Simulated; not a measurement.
Reaction (ligand exchange at the In–Cl bond): `[CH3][In]([NH2])[Cl]` + H₂Te → `[CH3][In]([NH2])[TeH]` + HCl

Calculated with an electronic-structure code (gas phase, PBE0-D4/def2-TZVP geometries, no zero-point term in ΔE). CCSD(T)/CBS is the MP2 limit (def2-TZVPP, def2-QZVPP) plus CCSD(T) − MP2 in def2-TZVPP, frozen cores. This one scheme is used for every species. DFT in def2-TZVPP. Elements past krypton have def2 core potentials. For In, Te outer-core shells are correlated without core-valence functions, which leaves a few kJ/mol of doubt a bond. Each species was taken in one conformer, which may not be the lowest.

CCSD(T)/CBS gives -4.3 kJ/mol.

(1) Another level gave +3.1 kJ/mol. Which?
A. r2SCANh-D4/def2-TZVPP
B. LDA (SPW92)/def2-TZVPP
C. B97M-V/def2-TZVPP
D. CAM-B3LYP-D4/def2-TZVPP

Largest T1 diagnostic among the species: 0.013.

Answers

(1) A. r2SCANh-D4 3.1, CAM-B3LYP-D4 7.9, LDA (SPW92) -2.8, B97M-V 17.1 kJ/mol.

Leaving LDA and LC-ωPBE aside and taking each functional with its dispersion term where it has one, the values, not all of them listed here, spread over 18.5 kJ/mol, from PBE-QIDH to B97M-V. LDA lies −4.3 kJ/mol from PBE without D4. At CCSD(T), def2-SVP lies +5.6 kJ/mol from the extrapolated value and def2-TZVPP +5.0 kJ/mol.

CCSD(T)/CBS has its own doubt, a few kJ/mol and more with outer-core shells, so smaller differences from it don't rank the levels.

Wall-clock times of runs on species here (2 to 10 atoms): PBE0-D4/def2-TZVPP single point (4 runs), 0.2 to 9 s each on 2 to 4 threads; PBE0-D4/def2-TZVP vibrational analysis (4 runs), 1.5 s to 2.3 min each on 2 to 4 threads, plus one NVIDIA H100 GPU for one of the runs. The processor was AMD EPYC 7R13 (where recorded). Some hosts and some GPUs were shared with other jobs. The program was a development build.
